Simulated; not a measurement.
Reaction (redistribution): `BOC(=C)[SiH3]` + `B[SiH2]C` → `B[SiH2]B` + `C=C([SiH3])OC`

Calculated with an electronic-structure code (gas phase, PBE0-D4/def2-TZVP geometries, no zero-point term in ΔE). CCSD(T)/CBS is the MP2 limit (def2-TZVPP, def2-QZVPP) plus CCSD(T) − MP2 in def2-TZVPP, frozen cores. Functionals use def2-TZVPP. B3LYP here is the variant with VWN-RPA as its local correlation; programs differ in this. One conformer a species, not always the lowest.

| level | ΔE (kcal/mol) |
| --- | --- |
| r2SCAN-D4 | 52.9 |
| PBE0-D4 | 52.5 |
| B3LYP-D4 | 53.6 |
| ωB97M-V | 55.4 |
| r2SCAN | 52.9 |
| HF/def2-TZVPP | 54.2 |
| CCSD/def2-TZVPP | 54.1 |
| SCS-MP2/def2-QZVPP | 55.7 |

Question: What does CCSD(T)/CBS give? (Estimate.)

Answer: the program gave: +54.5 kcal/mol. The listed levels differ from it by -1.6, -2.0, -0.9, 0.9, -1.6, -0.3, -0.4, 1.2 kcal/mol.

Largest T1 diagnostic among the species: 0.015.

From PBE to PBE0 (25 % exact exchange), in def2-TZVPP and without D4, ΔE moves by +1.5 kcal/mol.

CCSD(T)/CBS has its own doubt, a few kJ/mol and more with outer-core shells, so smaller differences from it don't rank the levels.

Wall-clock times of runs on species here (9 to 13 atoms): PBE0-D4/def2-TZVPP single point (4 runs), 2.1 to 2.8 s each on 2 to 4 threads; PBE0-D4/def2-TZVP vibrational analysis (2 runs), 74 to 82 s each on 2 threads. They ran on various AMD EPYC and Arm Neoverse processors. The hosts were shared, and the program was a development build.
